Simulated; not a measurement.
Calculated with an electronic-structure code (gas phase, PBE0-D4/def2-TZVP geometries, no zero-point term in ΔE). CCSD(T)/CBS is the MP2 limit (def2-TZVPP, def2-QZVPP) plus CCSD(T) − MP2 in def2-TZVPP, frozen cores. This one scheme is used for every species. DFT in def2-TZVPP. Elements past krypton have def2 core potentials. For In outer-core shells are correlated without core-valence functions, which leaves a few kJ/mol of doubt a bond. Each species was taken in one conformer, which may not be the lowest.

Consider the formal exchange of groups at a C–In bond: `[OH][InH][CH2][SiH3]` + `C#CO` → `OC#CC[SiH3]` + `[OH][InH2]`.

| species | PBE-D4 energy (Eh) |
| --- | --- |
| `[OH][InH][CH2][SiH3]` | -596.94261 |
| `C#CO` | -152.43109 |
| `OC#CC[SiH3]` | -482.26127 |
| `[OH][InH2]` | -267.10693 |

**Question.** Work out ΔE.

**Answer.** ΔE = (-482.26127) + (-267.10693) − (-596.94261) − (-152.43109) = 0.00550 Eh = +3.5 kcal/mol. CCSD(T)/CBS gives +7.3 kcal/mol.

Largest T1 diagnostic among the species: 0.017.

At CCSD(T), def2-SVP lies −4.8 kcal/mol from the extrapolated value and def2-TZVPP −1.1 kcal/mol. In def2-TZVPP, CCSD(T) changes the Hartree–Fock value by +4.1 kcal/mol (the triples alone add +0.6 kcal/mol) and MP2 changes it by +4.9 kcal/mol. Leaving LDA and LC-ωPBE aside and taking each functional with its dispersion term where it has one, the values, not all of them listed here, spread over 2.5 kcal/mol, from B97M-V to B2PLYP. LDA lies −1.7 kcal/mol from PBE without D4.

Wall times of runs on species here (5 to 11 atoms): PBE-D4/def2-TZVPP single point (4 runs), 0.5 to 2.9 s each; PBE0-D4/def2-TZVP vibrational analysis (4 runs), 10 s to 2.7 min each. They ran on 2 to 4 threads of various AMD EPYC and Arm Neoverse processors (where recorded). Some hosts were shared with other jobs. The program was a development build.
